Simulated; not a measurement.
The protactinium ion Pa5+, 86 electrons, occupied as [Rn].

Calculated with a radial shooting solver on a logarithmic mesh with Libxc functionals: Dirac Kohn-Sham, BLYP, spin-unpolarised, spherical densities, point nucleus.

Energy parts (hartree):
part                       energy
total                 -27299.1883
kinetic                33309.7887
electron-nucleus      -70166.6900
Hartree                10026.2606
exchange-correlation    -468.5476

Orbitals (lengths in bohr, moments of r in powers of bohr):
orbital  occ.  eigenvalue (hartree)      <r^2>  small-component weight
1s1/2       2             -4147.457  0.0002695                1.24e-01
2s1/2       2             -772.9824   0.003980                2.93e-02
2p1/2       2             -744.9980   0.002750                2.94e-02
2p3/2       4             -611.6580   0.003918                2.49e-02
3s1/2       2             -195.8872    0.02575                1.00e-02
3p1/2       2             -183.2129    0.02317                9.97e-03
3p3/2       4             -152.5797    0.02931                8.66e-03
3d3/2       4             -132.4996    0.02203                8.56e-03
3d5/2       6             -126.2527    0.02367                8.23e-03
4s1/2       2             -51.04263     0.1198                3.62e-03
4p1/2       2             -45.36104     0.1198                3.51e-03
4p3/2       4             -37.41711     0.1477                3.01e-03
4d3/2       4             -28.36512     0.1476                2.80e-03
4d5/2       6             -26.90077     0.1566                2.68e-03
4f5/2       6             -15.01747     0.1517                2.34e-03
4f7/2       8             -14.63982     0.1562                2.29e-03
5s1/2       2             -12.80590     0.5190                1.15e-03
5p1/2       2             -10.62017     0.5657                1.06e-03
5p3/2       4              -8.75786     0.6964                8.89e-04
5d3/2       4              -5.55584     0.8845                7.05e-04
5d5/2       6              -5.27745     0.9393                6.69e-04
6s1/2       2              -3.50202      2.351                3.06e-04
6p1/2       2              -2.82964      2.826                2.56e-04
6p3/2       4              -2.46497      3.481                2.11e-04

The highest occupied level is 6p3/2 at -67.075 eV. Summed over all electrons, <r^2> = 43.64 bohr^2, which gives a Langevin (diamagnetic) susceptibility term of -34.6 x 10^-6 cm^3/mol.

Timing: the calculation behind this took 0.33 s on one thread (processor not recorded).
